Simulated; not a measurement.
No II, configuration [Rn] 5f14 7p1 (not the ground configuration). Method: scalar-relativistic Kohn-Sham, r2SCAN, spin-polarised, spherical densities, finite nucleus; open shells are filled with parallel spins first (spin-orbit coupling, left out, can overturn this in heavy ions); meta-GGA in the generalised Kohn-Sham scheme; Fermi nuclear charge, rms radius 5.9 fm (estimated from 0.836 A^(1/3) + 0.57 fm); computed with a radial shooting solver on a logarithmic mesh with Libxc functionals.

Radial electron density D(r) = 4 pi r^2 rho(r):

r (bohr)   D(r) (e/bohr)   spin D(r)
0.0004924          16.45  0.00000231
0.0005824          20.32  0.00000288
0.0006835          24.76  0.00000354
0.0008085          30.31  0.00000441
0.0009488          36.56  0.00000545
0.001122           44.24  0.00000684
0.001317           52.70  0.00000854
0.001558           62.81   0.0000109
0.001828           73.57   0.0000140
0.002163           85.91   0.0000186
0.002538           98.38   0.0000248
0.003003           111.8   0.0000347
0.003524           124.1   0.0000490
0.004168           135.9   0.0000720
0.004891           144.9    0.000106
0.005786           151.1    0.000161
0.00679            153.3    0.000240
0.008032           151.3    0.000363
0.009426           146.0    0.000533
0.01115            138.9    0.000777
0.01309            133.4     0.00108
0.01548            132.6     0.00145
0.01816            139.5     0.00182
0.02149            155.5     0.00214
0.02522            176.3     0.00226
0.02983            196.8     0.00204
0.035              206.9     0.00147
0.04141            202.0    0.000623
0.04859            185.5  -0.0000106
0.05748            168.0   0.0000768
0.06746            164.7     0.00116
0.0798             179.9     0.00278
0.09364            199.0     0.00337
0.1108             200.9     0.00165
0.13               177.1    -0.00150
0.1538             144.0    -0.00320
0.1805             131.8   -0.000887
0.2135             144.1     0.00336
0.2505             153.4     0.00398
0.2963             134.5    0.000568
0.3477             96.54    0.000390
0.4114             64.72     0.00745
0.4827             55.25      0.0120
0.5711             55.88     0.00271
0.6701             52.03     -0.0119
0.7927             41.45     -0.0103
0.9303             30.86      0.0133
1.1                22.48      0.0401
1.291              16.45      0.0438
1.528              10.99      0.0225
1.793              6.607     0.00128
2.121              3.289     0.00973
2.489              1.464      0.0603
2.944             0.6163       0.147
3.455             0.3649       0.229
4.087             0.3077       0.277
4.796             0.2680       0.262
5.673             0.1885       0.188
6.657             0.1023       0.102
7.875            0.03837      0.0384
9.242            0.01057      0.0106
10.93           0.001810     0.00181
12.83          0.0002190    0.000219

D(r) has 5 maxima, at r = 0.00684, 0.0361, 0.103, 0.249, 0.567 bohr, and minima at 0.0145, 0.0643, 0.179, 0.494 bohr, inside which lie 1.80, 10.72, 30.32, 63.05 electrons.

Timing: the run behind this took 0.43 s (wall time) on one thread (processor not recorded).
